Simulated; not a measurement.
Values are calculated unless marked as measured or tabulated.
Species: the thorium ion Th3+. Configuration: [Rn] 5f1. Level of theory: Dirac Kohn-Sham, Slater X-alpha with alpha = 0.956, spin-unpolarised, spherical densities, point nucleus; open shells are shared between the two j in proportion to 2j + 1 (a radial shooting solver on a logarithmic mesh with Libxc functionals).

Radial electron density D(r) = 4 pi r^2 rho(r):

r (bohr)  D(r) (e/bohr)
0.002096          51.87
0.002796          70.52
0.003759          92.58
0.005054          114.7
0.006795          131.8
0.009136          138.4
0.01219           133.1
0.01638           123.2
0.02203           125.3
0.02961           148.3
0.03982           172.3
0.0531            165.1
0.0714            141.5
0.09599           153.4
0.1291            166.4
0.1721            123.5
0.2314            104.8
0.3111            119.9
0.4183            78.66
0.5624            42.18
0.7501            34.18
1.009             20.30
1.356             11.15
1.823             6.572
2.451             2.230
3.269            0.3345
4.395           0.01647
5.909         0.0002367

D(r) has 4 maxima, at r = 0.00914, 0.0435, 0.120, 0.299 bohr, and minima at 0.0186, 0.0761, 0.214 bohr, inside which lie 2.07, 10.89, 30.07 electrons.

The calculation behind this took 0.18 s (wall time) on one thread (processor not recorded).
